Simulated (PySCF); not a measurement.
```xyz
9

C     -0.0213     0.8096    -0.2759
C     -1.0276    -0.1883     0.1793
O      0.0362    -1.1380     0.4601
C      1.0420    -0.1943     0.0014
H     -0.0631     1.7541    -0.7933
H     -1.6021     0.0564     1.0825
H     -1.7245    -0.5681    -0.5808
H      1.7636     0.0466     0.7932
H      1.5967    -0.5778    -0.8663
```

Charge 0, multiplicity 2.

**Question.** Give the Mulliken and meta-Löwdin atomic charges from TPSSh-D3(BJ)/def2-TZVP // B3LYP-D3(BJ)/def2-TZVP (PySCF).

**Answer.** 
```
atom  Mulliken (e)  meta-Löwdin (e)
----  ------------  ---------------
C1           -0.20            -0.16
C2           -0.01             0.01
O3           -0.32            -0.43
C4           -0.01             0.01
H5            0.14             0.12
H6            0.10             0.11
H7            0.10             0.11
H8            0.10             0.11
H9            0.10             0.11
```
